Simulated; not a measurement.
Basis-set extrapolation for C2H6BNOS, SMILES `CC(=N)SBO` (PBE0-D4/def2-TZVP geometry, frozen core). Multiplicity 1, RHF reference.

```csv
,def2-TZVPP,def2-QZVPP
HF,-630.925557,-630.947523
MP2 correlation,-1.048561,-1.125564
CCSD(T) correlation,-1.138811,not run
```

Energies in hartree. Use E(X) = E(∞) + A·exp(−7.88·√X) for Hartree–Fock and E(X) = E(∞) + B·X^(−2.97) for correlation, with X = 3 and 4, and add CCSD(T) minus MP2 of the smaller set to the MP2 limit.

Problem. What is the CCSD(T) energy at the basis-set limit?

Solution. HF limit: -630.947523 + (-0.021966) × 0.13774 = -630.95055. MP2 limit: -1.125564 + (-0.077003) × 0.74074 = -1.18260. Higher-order term: -1.138811 − (-1.048561) = -0.09025. Total: -632.22340 hartree, 99.8 kcal/mol below CCSD(T)/def2-TZVPP.

Wall times of runs on this molecule (12 atoms): PBE0-D4/def2-TZVPP single point, 3.8 s; CCSD(T)/def2-TZVPP single point, 5.2 min. They ran on 4 threads of Arm Neoverse V1. The hosts were shared with other jobs. The program was a development build.
